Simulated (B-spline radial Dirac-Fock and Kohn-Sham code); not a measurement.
Total and shell-resolved photoionisation of He⁺

System: the He⁺ ion, configuration 1s1.

Input of the calculation (task.json; shells as n, l, electrons):

```json
{"items": [{
  "Z": 2,
  "q": 1,
  "cfg": [[1, 0, 1]],
  "A": 4,
  "rrms": 1.6755,
  "do": ["binding", "quiet", "photo"],
  "hv": [28.4, 75.6, 81.7, 85.0, 250.0, 493.0, 603.0, 614.0, 697.0, 994.0, 1030.0, 1060.0, 1500.0, 1760.0, 1910.0, 1990.0, 2530.0, 3150.0, 32100.0, 76800.0, 88000.0, 95400.0, 101000.0, 115000.0]
}]}
```

Launch: `python xray_run.py task.json out`

These are calculated numbers from a B-spline atomic structure program; the model is relativistic photoionisation of the one electron in the potential of the finite nucleus, all multipoles.

Computed thresholds (eV): K 54.43.

```tsv
photon energy (eV)	total (b)	K (%)
75.6	646600	100.0
81.7	521700	100.0
85	467300	100.0
250	20310	100.0
493	2528	100.0
603	1345	100.0
614	1271	100.0
697	851.3	100.0
994	274.5	100.0
1030	244.9	100.0
1060	223.3	100.0
1500	72.59	100.0
1760	43.10	100.0
1910	32.97	100.0
1990	28.82	100.0
2530	13.08	100.0
3150	6.328	100.0
32100	0.002457	100.0
76800	0.0001248	100.0
88000	7.855e-05	100.0
95400	5.974e-05	100.0
101000	4.925e-05	100.0
115000	3.178e-05	100.0
```

Q: With what power of the photon energy does the total fall between 101000 and 115000 eV?

A: As E^-3.37. The non-relativistic Born limit for an s electron far above threshold is E^-3.5; near threshold and at relativistic energies the fall is slower.

Run: 0.63 s of CPU time on 1 thread of Intel(R) Xeon(R) 6975P-C (shared host), peak memory 0.26 GiB.
